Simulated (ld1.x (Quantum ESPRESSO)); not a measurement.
**PBE PAW dataset for S (Z = 16), scalar-relativistic all-electron reference.**

ld1.x (Quantum ESPRESSO) 7.5 input, shortened:

```
&input
   title='S', zed=16., rel=1, dft='PBE', iswitch=3,
   config='[Ne] 3s2 3p4 3d-2'
 /
 &inputp
   pseudotype=3, lpaw=.true., tm=.true., lloc=-1, rcloc=1.25,
   nlcc=.true., rcore=0.75,
   which_augfun='BESSEL', rmatch_augfun=0.95
 /
6
3S  1  0   2.00   0.00  1.20  1.40  0.0
3S  1  0   0.00   1.20  1.20  1.40  0.0
3P  2  1   4.00   0.00  1.05  1.35  0.0
3P  2  1   0.00  -0.05  1.05  1.35  0.0
3D  3  2  -2.00  -0.10  1.05  1.45  0.0
3D  3  2  -2.00   1.10  1.05  1.45  0.0
 &test
   configts(1)='3s2 3p4'
 /
```

All-electron outer shells of the reference configuration (PBE, scalar-relativistic, ld1.x):

| shell | level (eV) | outermost node (bohr) | outermost maximum (bohr) |
| --- | --- | --- | --- |
| 2s | -211.71 | 0.13 | 0.39 |
| 2p | -156.51 | – | 0.33 |
| 3s | -17.26 | 0.60 | 1.40 |
| 3p | -7.01 | 0.58 | 1.61 |

(1) Does the generator finish with these settings?

## Answers

(1) No. ld1.x (Quantum ESPRESSO) 7.5 stopped with "new_paw_hamiltonian: negative rho": the spherical valence density built from the smooth waves and the augmentation charge turned negative at some radius.

Cost: the calculation behind this lasted 0.13 s of wall time on one thread (processor not recorded).
